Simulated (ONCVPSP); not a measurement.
## Which change was made? (Ac, ONCV)

```json
{"Element": "actinium", "Generator": "ONCVPSP 4.0.1", "Type": "optimised norm-conserving Vanderbilt (ONCV)", "Functional": "revPBE", "Relativity": "fully relativistic", "Frozen core": "[Xe] 4f14 5d10", "Valence charge": "11", "Reference configuration": "6s2 6p6 6d1 7s2", "Partial waves": "6s+7s: rc 2.95 bohr, ncon 5, nbas 9, qcut 3.8 1/bohr, 3 projectors, debl 1 Ha; 6p: rc 2.10 bohr, ncon 3, nbas 6, qcut 4 1/bohr, 2 projectors, debl 1.2 Ha; 6d: rc 3.05 bohr, ncon 5, nbas 10, qcut 3.6 1/bohr, 1 projector; f scattering state at 0.04 Ha: rc 2.10 bohr, ncon 3, nbas 7, qcut 5.5 1/bohr, local", "Local potential": "the f channel", "Core correction": "Teter function, fcfact 4.75, rcfact 1.75"}
```

Open shells are filled in proportion to 2j + 1.

Cutoffs, loose and tight: the cutoffs (Ha) at which the residual kinetic energy of the hardest occupied pseudo-wave falls to 1 and 0.1 mHa per electron. They do not see the model core or the augmentation charge, which bear on the density cutoff. Test errors are all-electron minus pseudo excitation energies from the reference, over the configurations 6s2 6p6 6d1 7s1; 6s2 6p6 6d1 7s0; 6s2 6p6 6d0 7s0; 6s2 6p6 6d1.5 7s1.5; variants that change the core or the reference have their own tests. The largest error is taken over the tests solved by every variant that gives reliable tests at all, those not shown here included: 6s2 6p6 6d1 7s0; 6s2 6p6 6d1 7s1; 6s2 6p6 6d1.5 7s1.5.

The base gives: outcome: generated; cutoff, loose: 9.6 Ha; cutoff, tight: 27 Ha; bound ghosts: none; GHOST(+) flags above zero: s, p3/2, p1/2; largest test error (meV): -95.

Problem. After one change the result is: outcome: generated; cutoff, loose: 24 Ha; cutoff, tight: 42 Ha; bound ghosts: none; GHOST(+) flags above zero: s, p3/2, p1/2; largest test error (meV): -93. Which change was it?
A. all radii but the core radius scaled by about 1.33 (s 3.92, p 2.80, d 4.06, f 2.80 bohr)
B. all radii but the core radius scaled by about 0.78 (s 2.32, p 1.64, d 2.40, f 1.64 bohr)
C. all radii but the core radius scaled by about 0.92 (s 2.70, p 1.92, d 2.80, f 1.92 bohr)
D. all radii but the core radius scaled by about 1.08 (s 3.20, p 2.28, d 3.30, f 2.28 bohr)

Solution. C. The others give: all radii but the core radius scaled by about 1.33 (s 3.92, p 2.80, d 4.06, f 2.80 bohr) → outcome: generated; cutoff, loose: 4.8 Ha; cutoff, tight: 6.3 Ha; bound ghosts: p3/2, p1/2; GHOST(+) flags above zero: s, d5/2, d3/2; largest test error (meV): -104 | all radii but the core radius scaled by about 0.78 (s 2.32, p 1.64, d 2.40, f 1.64 bohr) → outcome: generated; cutoff, loose: 35 Ha; cutoff, tight: 57 Ha; bound ghosts: p1/2; GHOST(+) flags above zero: s, p3/2; largest test error (meV): -87 | all radii but the core radius scaled by about 1.08 (s 3.20, p 2.28, d 3.30, f 2.28 bohr) → outcome: generated; cutoff, loose: 7.2 Ha; cutoff, tight: 20 Ha; bound ghosts: none; GHOST(+) flags above zero: s, p3/2, d5/2, p1/2, d3/2; largest test error (meV): -97.

Time and hardware: 5 timed runs behind this took 5.5 to 6.7 s of wall time each (median 5.7 s), on one thread (processor not recorded).
